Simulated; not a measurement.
Species: the rhenium ion Re+. Configuration: [Xe] 4f14 5d5 6s1 (the NIST ground configuration).

All-electron calculation, Dirac Kohn-Sham, PBEsol, spin-unpolarised, spherical densities, finite nucleus; open shells fill j = l - 1/2 first; Fermi nuclear charge, rms radius 5.3698 fm. Program: a radial shooting solver on a logarithmic mesh with Libxc functionals.

Energy parts (eV):
| part | energy |
|---|---|
| total | -454697.42 |
| kinetic | 513885.93 |
| electron-nucleus | -1136894.84 |
| Hartree | 177231.05 |
| exchange-correlation | -8919.55 |

Orbitals (lengths in bohr, moments of r in powers of bohr; <r^-3> diverges for s and p1/2; r(90%) holds 90 % of the orbital's charge):
orbital,occ.,eigenvalue (eV),<r^4>,<r^-3>,r(90%),small-component weight
1s1/2,2,-71513.33,5.467e-07,-,0.0329,8.01e-02
2s1/2,2,-12397.39,0.00008135,-,0.118,1.82e-02
2p1/2,2,-11866.69,0.00004884,-,0.104,1.83e-02
2p3/2,4,-10427.89,0.00007198,17100,0.115,1.65e-02
3s1/2,2,-2875.407,0.002997,-,0.290,6.01e-03
3p1/2,2,-2637.733,0.002637,-,0.281,5.96e-03
3p3/2,4,-2325.322,0.003513,3889,0.302,5.43e-03
3d3/2,4,-1924.723,0.002374,674.0,0.275,5.32e-03
3d5/2,6,-1856.881,0.002590,570.4,0.281,5.17e-03
4s1/2,2,-605.4226,0.06990,-,0.633,1.99e-03
4p1/2,2,-506.1753,0.07600,-,0.648,1.90e-03
4p3/2,4,-433.1976,0.1013,908.9,0.696,1.70e-03
4d3/2,4,-269.9378,0.1284,138.7,0.740,1.50e-03
4d5/2,6,-256.4524,0.1405,114.9,0.757,1.45e-03
4f5/2,6,-50.9147,0.3909,21.57,0.948,1.05e-03
4f7/2,8,-48.4025,0.4194,20.54,0.964,1.03e-03
5s1/2,2,-92.3993,2.153,-,1.49,4.56e-04
5p1/2,2,-62.3888,3.303,-,1.66,3.78e-04
5p3/2,4,-51.4088,4.719,134.0,1.81,3.22e-04
5d3/2,4,-13.3063,29.68,9.825,2.86,1.52e-04
5d5/2,1,-12.3870,34.86,7.810,2.98,1.41e-04
6s1/2,1,-12.6201,130.9,-,4.18,6.13e-05

The highest occupied level is 5d5/2 at -12.387 eV. The electron density at the nucleus is 1.545e+06 e/bohr^3. For comparison, the ionisation energy in NIST's Atomic Spectra Database is 16.6 eV (semi-empirical). In exact Kohn-Sham theory the highest level is minus the ionisation energy, but local and semilocal functionals leave it too shallow, through self-interaction and a potential that decays too fast; potentials with the right tail come closer. The density falls to 0.001 e/bohr^3 at r = 4.22 bohr.

Beside tabulated values, note that spin-unpolarised runs miss the spin-polarisation part of the exchange energy of open shells.

Time and hardware: the run behind this took 0.18 s (wall time) on one thread (processor not recorded).
